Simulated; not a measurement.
Numerical settings for neutral flerovium, [Rn] 5f14 6d10 7s2 7p2. All-electron calculation, Dirac Kohn-Sham, PBE, spin-unpolarised, spherical densities, finite nucleus; open shells fill j = l - 1/2 first; Fermi nuclear charge, rms radius 6.1 fm (estimated from 0.836 A^(1/3) + 0.57 fm). Program: a radial shooting solver on a logarithmic mesh with Libxc functionals. The defaults (mesh step 0.008 in ln r, mesh end at 40 bohr or more with all orbitals vanishing there, Anderson mixing 0.5 over 9 steps, residual threshold near 1e-9 with the energy settled to 1e-9 hartree or 1e-11 of itself, here a cap of 87 iterations) give E = -49746.236 hartree and 7p1/2 at -4.920 eV in 15 iterations. Times are rough (one thread of a shared host). Changes against that run (0 stands for a change within the tolerance of the run):

| setting | iterations | converged | E (mhartree) | e(7p1/2) (meV) | CPU (s) |
|---|---|---|---|---|---|
| mesh step in ln r 0.003 | 15 | yes | 0 | 0 | 0.6 |
| mesh step in ln r 0.03 | 15 | yes | +0.0523 | 0 | 0.08 |
| mesh step in ln r 0.05 | 15 | yes | +1.1 | +0.022 | 0.06 |
| mesh end (bohr) 5 | 14 | yes | +97.5 | +2.22e+03 | 0.2 |
| mesh end (bohr) 20 | 15 | yes | 0 | 0 | 0.23 |
| residual threshold 0.1 | 9 | yes | 0 | +1.37 | 0.18 |
| residual threshold 1e-16 | 87 | no | 0 | 0 | 0.62 |
| mixing 1 | 13 | yes | 0 | 0 | 0.22 |
| linear mixing, mixing 0.8 | 87 | no | +12.2 | -401 | 1.5 |
| linear mixing, mixing 0.5 | 31 | yes | 0 | 0 | 0.38 |
| mixing history 20 | 18 | yes | 0 | 0 | 0.27 |
| iteration cap 2 | 2 | no | +4.42e+03 | -6.68e+03 | 0.06 |

Settings that end as converged yet miss the energy by more than 1 mhartree: mesh step in ln r 0.05 (+0.0011 hartree); mesh end (bohr) 5 (+0.0975 hartree). A mesh that ends early acts as a hard wall.

Hardware used for the timed runs behind this: one thread of Arm Neoverse V1. The machines were shared with other jobs.
